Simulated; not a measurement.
Reactions of CH3ClFISi, SMILES `FC(I)[SiH2]Cl`.

Gas-phase electronic energies from the program, PBE0-D4/def2-TZVP geometries. CBS: MP2 limit from def2 TZ/QZ plus the TZ coupled-cluster correction, frozen cores. This one scheme is used for every species. Elements past krypton have def2 core potentials. For Ge, I outer-core shells are correlated without core-valence functions, which leaves a few kJ/mol of doubt a bond. Scalar relativity is left out up to krypton. One conformer a species, not always the lowest.

Order these by ΔE at CCSD(T)/CBS, lowest first. (Best estimate.)
A. `FC(I)[SiH2]Cl` + `[SiH3]OP` → `P[SiH2]Cl` + `FC(I)O[SiH3]`
B. `FC(I)[SiH2]Cl` + silanol → `FC(I)O[SiH3]` + `[SiH3]Cl`
C. `FC(I)[SiH2]Cl` + `C[NH][GeH3]` → `Cl[SiH2][NH][GeH3]` + `CC(F)I`
D. `FC(I)[SiH2]Cl` + `BN[SiH3]` → `BN([SiH3])[SiH2]Cl` + `FCI`
E. `FC(I)[SiH2]Cl` → `FCI` + `[SiH]Cl`
F. `FC(I)[SiH2]Cl` + `SS` → `SS[SiH2]Cl` + `FCI`
G. `FC(I)[SiH2]Cl` + H₂ → `FCI` + `[SiH3]Cl`

C (-152.4 kJ/mol), F (-74.7 kJ/mol), D (-65.6 kJ/mol), G (-28.8 kJ/mol), A (+0.3 kJ/mol), B (+36.0 kJ/mol), E (+185.0 kJ/mol).

Largest T1 diagnostic: 0.013, for `[SiH]Cl`.

Wall times of runs on species here (2 to 12 atoms): PBE0-D4/def2-TZVP relaxation (16 runs), 0.15 to 76 s each; PBE0-D4/def2-TZVP vibrational analysis (16 runs), 0.15 s to 2.8 min each. They ran on 2 to 4 threads of various AMD EPYC, Arm Neoverse and Intel Xeon processors (where recorded). Some hosts were shared with other jobs. The program was a development build.
